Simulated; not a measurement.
Results of a calculation; reference values are marked as such.
Orbital eigenvalues (eV) of the seaborgium ion Sg+, [Rn] 5f14 6d3 7s2, at several levels of relativity; Dirac values are averaged over j with weights 2j + 1. Spin-unpolarised spherical Kohn-Sham, PBEsol, point nucleus unless stated (finite: rms radius 5.9666 fm), a radial shooting solver on a logarithmic mesh with Libxc functionals. A level marked "c x" has the speed of light scaled by that factor and shares open shells by 2j + 1; other Dirac levels either fill j = l - 1/2 first or share by 2j + 1.

shell	non-rel.	Dirac, 2j+1 shares	Dirac, low j first	Dirac, c x 1.25	change of magnitude, last against first (%)
4s	-1735.6	-2393.0	-2392.1	-2085.4	+20.16
4p	-1571.4	-1816.0	-1815.2	-1708.1	+8.70
4d	-1263.1	-1251.3	-1250.5	-1258.7	-0.35
4f	-829.62	-761.32	-760.51	-788.53	-4.95
5s	-403.32	-587.20	-586.39	-500.40	+24.07
5p	-333.84	-395.83	-395.01	-368.03	+10.24
5d	-208.82	-200.97	-200.15	-204.61	-2.02
6s	-66.111	-99.743	-98.967	-83.017	+25.57
5f	-54.356	-38.250	-37.453	-44.424	-18.27
6p	-45.382	-52.465	-51.790	-48.896	+7.74
6d	-15.047	-11.900	-11.490	-13.107	-12.89
7s	-10.973	-14.307	-14.050	-12.623	+15.03

Cost: 4 timed runs behind this needed 0.2 to 0.34 s of wall time each, on one thread (processor not recorded).
